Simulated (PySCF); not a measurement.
## Heteronuclear NMR

Atom-mapped SMILES (the numbers label the heavy atoms): `[CH2:1]=[C:2]([CH2:3][Cl:4])[O:5][C:6](=[O:7])[CH2:8][CH3:9]`. Hydrogens are named by the atom that carries them. Ha(C1) is cis to C3; Hb(C1) is trans to C3.

Level of theory: shieldings: GIAO PBE0/pcSseg-1, PBE0-D3(BJ)/def2-SVP structure, in PySCF 2.14.0 with density-fitted response routines (no relativistic terms, isolated molecule, rapidly exchanging positions averaged, one computed conformer).

Question: Where does ¹⁷O resonate?

Answer: 
```csv
atoms,environment,σ (ppm),δ (ppm)
O7,ester carbonyl oxygen,-119.4,370.6
O5,ester alkoxy oxygen,87.4,186.1
```

Shieldings were converted by a linear fit to measured shifts: ¹⁷O: δ = 264.06 − 0.892σ (rms 13.4 ppm, 147 shifts, 14.2 ppm with the 1 outlier that the fit left out vs liquid water, solution or neat liquid). Occasional misses reach two or three times the rms, and more in compound classes unlike the fitted ones.

On a 500 MHz spectrometer ¹⁷O resonates near 67.8 MHz, so 1 ppm is 67.8 Hz.

Run time: the PBE0/pcSseg-1 NMR shielding run behind this (18 atoms in its input) took 34 s of wall time on one thread (processor not recorded).
